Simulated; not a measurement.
Consider the cleavage of the B–Al bond: `N[BH][Al]([Cl])[Cl]` + `CBN` → `CBNBN` + `[Cl][AlH][Cl]`.

Calculated with an electronic-structure code (gas phase, PBE0-D4/def2-TZVP geometries, no zero-point term in ΔE). CCSD(T)/CBS is the MP2 limit (def2-TZVPP, def2-QZVPP) plus CCSD(T) − MP2 in def2-TZVPP, frozen cores. This one scheme is used for every species. Functionals use def2-TZVPP. HSE06 is defined as in plane-wave codes. Each species was taken in one conformer, which may not be the lowest.

Q: Is it downhill or uphill in electronic energy at CCSD(T)/CBS, and by how much? (Best estimate.)

A: the program gave: Downhill: ΔE = -0.92 eV.

Q: What do these levels give: revPBE-D4, HSE06-D4, ωB97X-V, MP2/def2-SVP, SCS-MP2/def2-TZVPP, MP2/CBS(def2)? (Best estimate.)

A: Computed: revPBE-D4 -0.79, HSE06-D4 -0.84, ωB97X-V -0.91, MP2/def2-SVP -1.04, SCS-MP2/def2-TZVPP -0.97, MP2/CBS(def2) -0.98 eV.

Largest T1 diagnostic among the species: 0.012.

From PBE to PBE0 (25 % exact exchange), in def2-TZVPP and without D4, ΔE moves by −0.07 eV. At CCSD(T), def2-SVP lies −0.05 eV from the extrapolated value and def2-TZVPP +0.01 eV.

Wall-clock times of runs on species here (4 to 13 atoms): revPBE-D4/def2-TZVPP single point (4 runs), 0.65 to 3.1 s each; CCSD(T)/def2-TZVPP single point (4 runs), 2.4 s to 2.5 min each. They ran on 2 to 4 threads of Arm Neoverse V1 or Arm Neoverse V2 (where recorded). Some hosts were shared, so the times are rough. The program was a development build.
